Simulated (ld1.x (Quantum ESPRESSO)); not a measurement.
**Pt (Z = 78): PAW pseudisation with LDA (PZ), non-relativistic reference atom.**

Pt, PAW, made with ld1.x (Quantum ESPRESSO) 7.5 (LDA (PZ), non-relativistic). Core [Kr] 4d10 4f14 5s2, reference 5p6 5d9 6s0 6p1. Waves: 6s (bound, empty): rcut 2.20, rcutus 2.90 bohr; 6s channel at 2.95 Ry: rcut 2.20, rcutus 2.90 bohr; 5p (bound): rcut 1.65, rcutus 1.90 bohr; 6p (bound): rcut 1.65, rcutus 1.90 bohr; 5d (bound): rcut 1.10, rcutus 1.35 bohr; 5d channel at 1.25 Ry: rcut 1.10, rcutus 1.35 bohr. Local part: all-electron potential smoothed inside 1.20 bohr (lloc = -1). Core correction: a·sin(br)/r model core, default radius (ld1.x builds one for every PAW set, though the input has nlcc=.false.). Augmentation charge: BESSEL, radius 0.90 bohr.

All-electron outer shells of the reference configuration (LDA (PZ), non-relativistic, ld1.x):

| shell | level (eV) | outermost node (bohr) | outermost maximum (bohr) |
| --- | --- | --- | --- |
| 4f | -84.30 | – | 0.38 |
| 5s | -81.93 | 0.54 | 0.96 |
| 5p | -52.92 | 0.55 | 1.02 |
| 5d | -9.04 | 0.58 | 1.24 |
| 6s | -5.50 | 1.27 | 2.67 |
| 6p | -1.87 | 1.42 | 3.64 |

Q: Is the overlap operator S = 1 + Σ q|β⟩⟨β| positive definite (Bessel basis up to 400 Ry)?

A: No: its lowest eigenvalue is -0.249, in the s channel, so the generalised eigenproblem breaks down once the basis is large enough.

Its largest configuration-test error is +60 meV (5p6 5d8 6s1 6p0). Test run stopped at test 7 of 9 (negative rho).

The ghost test of this file was not conclusive. Its overlap operator is not positive definite in a basis up to 400 Ry (lowest eigenvalue s -0.25, p -0.18), so the file is unfit for use: the generalised eigenproblem breaks down once the basis is large enough, and its test numbers describe a broken file.

The run behind this took 1.6 s (wall time) on one thread (processor not recorded).
